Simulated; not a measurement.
Program: an electronic-structure code. Geometries: PBE0-D4/def2-TZVP. ΔE: electronic, gas phase. CBS: MP2 limit from def2 TZ/QZ plus the TZ coupled-cluster correction, frozen cores. Double bonds are as drawn, so ΔE can hold a change between cis and trans. DFT in def2-TZVPP. For Ge outer-core shells are correlated without core-valence functions, which leaves a few kJ/mol of doubt a bond. Scalar relativity is left out up to krypton. One conformer a species, not always the lowest.

`CN/C=C/C=O` + `C[O][GeH]([OH])[F]` → `C[O][GeH]([F])[O]C` + `N/C=C/C=O`  (substitution at a C–N bond)

```json
{"species": "`CN/C=C/C=O`", "r2SCAN energy (Eh)": "-286.54172"}
{"species": "`C[O][GeH]([OH])[F]`", "r2SCAN energy (Eh)": "-2368.47403"}
{"species": "`C[O][GeH]([F])[O]C`", "r2SCAN energy (Eh)": "-2407.75536"}
{"species": "`N/C=C/C=O`", "r2SCAN energy (Eh)": "-247.24851"}
```

Work out ΔE.

ΔE = (-2407.75536) + (-247.24851) − (-286.54172) − (-2368.47403) = 0.01188 Eh = +31.2 kJ/mol. CCSD(T)/CBS gives +31.2 kJ/mol.

Largest T1 diagnostic among the species: 0.016.

In def2-TZVPP, CCSD(T) changes the Hartree–Fock value by +7.0 kJ/mol (the triples alone add +1.0 kJ/mol) and MP2 changes it by +10.8 kJ/mol.

Wall-clock times of runs on species here: PBE0-D4/def2-TZVP vibrational analysis (2 runs), 2.3 to 3.6 min each. They ran on 2 to 4 threads of Arm Neoverse V1 or Arm Neoverse V2. Shared hosts; development build.
